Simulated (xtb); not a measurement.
xtb input (GFN2-xTB):

```bash
xtb mol.xyz --gfn 2 --sp --chrg 1 --uhf 1
```
mol.xyz:
```
8

C     -0.37708342     1.08626761     0.16283026
C     -1.12385045    -0.28975267     0.04106663
C      0.33463378    -0.17758331    -0.04545889
O      1.38188572    -0.73333852    -0.18772459
H     -0.34007347     1.55204714     1.14085017
H     -0.46474761     1.77957040    -0.66571637
H     -1.68856913    -0.47548796    -0.86526580
H     -1.56389500    -0.70301121     0.94130074
```

Output:

```
-----------------------------------------------------------
     |                   =====================                   |
     |                           x T B                           |
     |                   =====================                   |
     |                         S. Grimme                         |
     |          Mulliken Center for Theoretical Chemistry        |
     |                    University of Bonn                     |
      -----------------------------------------------------------

   xtb is free software: you can redistribute it and/or modify it under
   the terms of the GNU Lesser General Public License as published by
   the Free Software Foundation, either version 3 of the License, or
   (at your option) any later version.

   xtb is distributed in the hope that it will be useful,
   but WITHOUT ANY WARRANTY; without even the implied warranty of
   MERCHANTABILITY or FITNESS FOR A PARTICULAR PURPOSE.  See the
   GNU Lesser General Public License for more details.

   Cite this work as:
   * C. Bannwarth, E. Caldeweyher, S. Ehlert, A. Hansen, P. Pracht,
     J. Seibert, S. Spicher, S. Grimme, WIREs Comput. Mol. Sci., 2020, 11,
     e01493. DOI: 10.1002/wcms.1493

   for GFN2-xTB:
   * C. Bannwarth, S. Ehlert and S. Grimme., J. Chem. Theory Comput., 2019,
     15, 1652-1671. DOI: 10.1021/acs.jctc.8b01176
   for GFN1-xTB:
   * S. Grimme, C. Bannwarth, P. Shushkov, J. Chem. Theory Comput., 2017,
     13, 1989-2009. DOI: 10.1021/acs.jctc.7b00118
   for GFN0-xTB:
   * P. Pracht, E. Caldeweyher, S. Ehlert, S. Grimme, ChemRxiv, 2019, preprint.
     DOI: 10.26434/chemrxiv.8326202.v1
   for GFN-FF:
   * S. Spicher and S. Grimme, Angew. Chem. Int. Ed., 2020, 59, 15665-15673.
     DOI: 10.1002/anie.202004239

   for ALPB and GBSA implicit solvation:
   * S. Ehlert, M. Stahn, S. Spicher, S. Grimme, J. Chem. Theory Comput.,
     2021, 17, 4250-4261. DOI: 10.1021/acs.jctc.1c00471

   for ddCOSMO and CPCM-X implicit solvation:
   * M. Stahn, S. Ehlert, S. Grimme, J. Phys. Chem. A,
     2023, XX, XXXX-XXXX. DOI: 10.1021/acs.jpca.3c04382

   for DFT-D4:
   * E. Caldeweyher, C. Bannwarth and S. Grimme, J. Chem. Phys., 2017,
     147, 034112. DOI: 10.1063/1.4993215
   * E. Caldeweyher, S. Ehlert, A. Hansen, H. Neugebauer, S. Spicher,
     C. Bannwarth and S. Grimme, J. Chem. Phys., 2019, 150, 154122.
     DOI: 10.1063/1.5090222
   * E. Caldeweyher, J.-M. Mewes, S. Ehlert and S. Grimme, Phys. Chem. Chem. Phys.
     2020, 22, 8499-8512. DOI: 10.1039/D0CP00502A

   for sTDA-xTB:
   * S. Grimme and C. Bannwarth, J. Chem. Phys., 2016, 145, 054103.
     DOI: 10.1063/1.4959605

   in the mass-spec context:
   * V. Asgeirsson, C. Bauer and S. Grimme, Chem. Sci., 2017, 8, 4879.
[...]
 Dispersion                     ...        0 min,  0.000 sec (  1.361%)
 classical contributions        ...        0 min,  0.000 sec (  0.643%)
 integral evaluation            ...        0 min,  0.000 sec ( 14.344%)
 iterations                     ...        0 min,  0.002 sec ( 49.266%)
 molecular gradient             ...        0 min,  0.001 sec ( 26.932%)
 printout                       ...        0 min,  0.000 sec (  4.030%)

         :::::::::::::::::::::::::::::::::::::::::::::::::::::
         ::                     SUMMARY                     ::
         :::::::::::::::::::::::::::::::::::::::::::::::::::::
         :: total energy             -11.933608704649 Eh    ::
         :: gradient norm              0.135668460845 Eh/a0 ::
         :: HOMO-LUMO gap              3.494063987699 eV    ::
         ::.................................................::
         :: SCC energy               -12.096612812102 Eh    ::
         :: -> isotropic ES            0.133598942301 Eh    ::
         :: -> anisotropic ES         -0.012919019752 Eh    ::
         :: -> anisotropic XC          0.007459423177 Eh    ::
         :: -> dispersion             -0.002319426636 Eh    ::
         :: repulsion energy           0.163004107453 Eh    ::
         :: add. restraining           0.000000000000 Eh    ::
         :: total charge               1.000000000004 e     ::
         :::::::::::::::::::::::::::::::::::::::::::::::::::::

           -------------------------------------------------
          |                Property Printout                |
           -------------------------------------------------

    * Orbital Energies and Occupations

         #    Occupation            Energy/Eh            Energy/eV
      -------------------------------------------------------------
         1        2.0000           -1.0231059             -27.8401
         2        2.0000           -0.9567467             -26.0344
         3        2.0000           -0.8768738             -23.8609
         4        2.0000           -0.8573358             -23.3293
         5        2.0000           -0.8552447             -23.2724
         6        2.0000           -0.8094845             -22.0272
         7        2.0000           -0.7947475             -21.6262
         8        2.0000           -0.7683666             -20.9083
         9        2.0000           -0.7187152             -19.5572
        10        2.0000           -0.7147871             -19.4503
        11        1.0000           -0.6726574             -18.3039 (HOMO)
        12                         -0.5442529             -14.8099 (LUMO)
        13                         -0.3391733              -9.2294
        14                         -0.1717832              -4.6745
Note: The following floating-point exceptions are signalling: IEEE_DENORMAL
normal termination of xtb
        15                         -0.1462930              -3.9808
        16                         -0.0456481              -1.2421
        17                         -0.0353486              -0.9619
        18                         -0.0052021              -0.1416
        19                          0.0715722               1.9476
        20                          0.5037571              13.7079
      -------------------------------------------------------------
                  HL-Gap            0.1284045 Eh            3.4941 eV
             Fermi-level           -0.6510849 Eh          -17.7169 eV

     #   Z          covCN         q      C6AA      α(0)
     1   6 C        3.799    -0.056    21.590     6.616
     2   6 C        3.799    -0.056    21.590     6.616
     3   6 C        2.813     0.347    21.107     7.527
     4   8 O        0.856    -0.007    15.207     5.228
     5   1 H        0.925     0.193     1.134     1.665
     6   1 H        0.925     0.193     1.134     1.665
     7   1 H        0.925     0.193     1.134     1.665
     8   1 H        0.925     0.193     1.134     1.665

 Mol. C6AA /au·bohr⁶  :        483.625541
 Mol. C8AA /au·bohr⁸  :      11399.304721
 Mol. α(0) /au        :         32.648767

Wiberg/Mayer (AO) data.
largest (>0.10) Wiberg bond orders for each atom

 ---------------------------------------------------------------------------
     #   Z sym  total        # sym  WBO       # sym  WBO       # sym  WBO
 ---------------------------------------------------------------------------
     1   6 C    3.836 --     2 C    1.040     5 H    0.902     6 H    0.902
                             3 C    0.858     4 O    0.124
     2   6 C    3.836 --     1 C    1.040     7 H    0.902     8 H    0.902
                             3 C    0.858     4 O    0.124
     3   6 C    3.893 --     4 O    2.117     2 C    0.858     1 C    0.858
     4   8 O    2.471 --     3 C    2.117     1 C    0.124     2 C    0.124
     5   1 H    0.963 --     1 C    0.902
     6   1 H    0.963 --     1 C    0.902
     7   1 H    0.963 --     2 C    0.902
     8   1 H    0.963 --     2 C    0.902
 ---------------------------------------------------------------------------

Topologies differ in total number of bonds
Writing topology from bond orders to xtbtopo.mol

molecular dipole:
                 x           y           z       tot (Debye)
 q only:       -1.120       0.594       0.152
   full:       -1.142       0.606       0.155       3.309
molecular quadrupole (traceless):
                xx          xy          yy          xz          yz          zz
 q only:        0.469       0.520       1.105      -0.079       0.307      -1.575
  q+dip:       -0.718       1.061       0.691       0.186       0.009       0.027
   full:       -0.961       1.307       0.780       0.245      -0.017       0.181

           -------------------------------------------------
          | TOTAL ENERGY              -11.933608704649 Eh   |
          | GRADIENT NORM               0.135668460845 Eh/α |
          | HOMO-LUMO GAP               3.494063987699 eV   |
           -------------------------------------------------

------------------------------------------------------------------------
------------------------------------------------------------------------
 total:
 SCF:
```
